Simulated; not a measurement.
Reactions of C$_{3}$H$_{4}$MgO$_{3}$, SMILES `[OH][Mg-]1[O]C=CC=[O+]1`.

Program: an electronic-structure code. Geometries: PBE0-D4/def2-TZVP. ΔE: electronic, gas phase. CBS: MP2 limit from def2 TZ/QZ plus the TZ coupled-cluster correction, frozen cores. This one scheme is used for every species. Double bonds are as drawn, so ΔE can hold a change between cis and trans. Functionals use def2-TZVPP. Elements past krypton have def2 core potentials. For Br, Mg, Sn, Ti outer-core shells are correlated without core-valence functions, which leaves a few kJ/mol of doubt a bond. Scalar relativity is left out up to krypton. One conformer a species, not always the lowest.

```csv
reaction,ωB97M-V (kJ/mol),revPBE-D4 (kJ/mol),PBE-D4 (kJ/mol),r2SCAN-D4 (kJ/mol)
`[OH][Mg-]1[O]C=CC=[O+]1` + HCl → `[Cl][Mg-]1[O]C=CC=[O+]1` + H₂O,-89,-87,-86,-90
`[OH][Mg-]1[O]C=CC=[O+]1` + `[CH3][Al]([CH3])[OH]` → `[CH3][Al-]1([CH3])[O]C=CC=[O+]1` + `[OH][Mg][OH]`,26,30,32,28
`[OH][Mg-]1[O]C=CC=[O+]1` + `[CH3][Al]([NH2])[OH]` → `[NH2][Mg][OH]` + `[CH3][Al-]1([OH])[O]C=CC=[O+]1`,38,41,42,40
`[OH][Mg-]1[O]C=CC=[O+]1` + dimethylamine → `C[N](C)[Mg][OH]` + `O=C/C=C\O`,218,204,203,220
`[OH][Mg-]1[O]C=CC=[O+]1` + H–F → `[OH][Mg][F]` + `O=C/C=C\O`,79,72,70,79
`[OH][Mg-]1[O]C=CC=[O+]1` + `[CH3][Al]([Cl])[Br]` → `[OH][Mg][Br]` + `[CH3][Al-]1([Cl])[O]C=CC=[O+]1`,-53,-41,-40,-52
`[OH][Mg-]1[O]C=CC=[O+]1` + `[CH3][Ti]([OH])([Cl])[Cl]` → `[CH3][Ti-]1([Cl])([Cl])[O]C=CC=[O+]1` + `[OH][Mg][OH]`,110,109,110,109
`[OH][Mg-]1[O]C=CC=[O+]1` + `C[CH](C)[Sn][F]` → `C[CH](C)[Mg][OH]` + `[F][Sn-]1[O]C=CC=[O+]1`,97,93,90,100
`[OH][Mg-]1[O]C=CC=[O+]1` + CH₃SH → `C[S][Mg][OH]` + `O=C/C=C\O`,145,134,131,146
`[OH][Mg-]1[O]C=CC=[O+]1` + H–F → `[F][Mg-]1[O]C=CC=[O+]1` + H₂O,-67,-67,-67,-68
```

Task: Give the CCSD(T)/CBS values in the same order. (Estimate.)

Result: the program gave: -88, 31, 45, 220, 88, -44, 102, 102, 150, -65 kJ/mol.

Largest T1 diagnostic: 0.023, for `[CH3][Ti-]1([Cl])([Cl])[O]C=CC=[O+]1`.

Wall-clock times of runs on species here (2 to 17 atoms): revPBE-D4/def2-TZVPP single point (26 runs), 0.15 to 15 s each on 2 to 5 threads, plus one NVIDIA H100 GPU for 4 of the runs; PBE0-D4/def2-TZVP vibrational analysis (25 runs), 0.8 s to 11 min each on 2 to 5 threads, plus one NVIDIA H100 GPU for 3 of the runs. They ran on various AMD EPYC, Arm Neoverse and Intel Xeon processors (where recorded). Some hosts and some GPUs were shared, and the program was a development build.
